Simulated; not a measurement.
Neutral molybdenum, configuration [Kr] 4d5 5d1 (not the ground configuration).

All-electron calculation, Dirac Kohn-Sham, PBEsol, spin-unpolarised, spherical densities, finite nucleus; open shells fill j = l - 1/2 first; Fermi nuclear charge, rms radius 4.4091 fm. Program: a radial shooting solver on a logarithmic mesh with Libxc functionals.

Energy parts (eV):
total: -110118.505
kinetic: 114171.894
electron-nucleus: -265972.788
Hartree: 44985.558
exchange-correlation: -3303.169

Orbitals (lengths in bohr, moments of r in powers of bohr; <r^-3> diverges for s and p1/2):
| orbital | occ. | eigenvalue (eV) | <1/r> | <r^-3> | <r^2> | <r> |
|---|---|---|---|---|---|---|
| 1s1/2 | 2 | -19803.83 | 43.53 | - | 0.001670 | 0.03518 |
| 2s1/2 | 2 | -2799.725 | 9.907 | - | 0.02782 | 0.1535 |
| 2p1/2 | 2 | -2576.413 | 9.886 | - | 0.02100 | 0.1308 |
| 2p3/2 | 4 | -2469.955 | 9.413 | 2395 | 0.02237 | 0.1354 |
| 3s1/2 | 2 | -479.3754 | 3.388 | - | 0.2110 | 0.4290 |
| 3p1/2 | 2 | -394.4012 | 3.288 | - | 0.2091 | 0.4236 |
| 3p3/2 | 4 | -376.8679 | 3.174 | 399.7 | 0.2194 | 0.4341 |
| 3d3/2 | 4 | -226.4928 | 2.986 | 58.32 | 0.2057 | 0.4134 |
| 3d5/2 | 6 | -223.1722 | 2.957 | 55.60 | 0.2090 | 0.4169 |
| 4s1/2 | 2 | -68.0761 | 1.235 | - | 1.395 | 1.109 |
| 4p1/2 | 2 | -43.9957 | 1.110 | - | 1.705 | 1.218 |
| 4p3/2 | 4 | -41.5108 | 1.076 | 56.67 | 1.795 | 1.250 |
| 4d3/2 | 4 | -7.6540 | 0.7187 | 3.901 | 4.378 | 1.887 |
| 4d5/2 | 1 | -7.4397 | 0.7098 | 3.675 | 4.490 | 1.910 |
| 5d3/2 | 1 | -0.7138 | 0.1102 | 0.05958 | 132.0 | 10.85 |
| 5d5/2 | 0 | -0.7106 | 0.1099 | 0.05809 | 132.7 | 10.88 |

The highest occupied level is 5d3/2 at -0.714 eV. The density falls to 0.001 e/bohr^3 at r = 4.03 bohr. Summed over all electrons, <r^2> = 171.3 bohr^2, which gives a Langevin (diamagnetic) susceptibility term of -136 x 10^-6 cm^3/mol. The electron density at the nucleus is 9.071e+04 e/bohr^3.

The run behind this took 0.18 s (wall time) on one thread (processor not recorded).
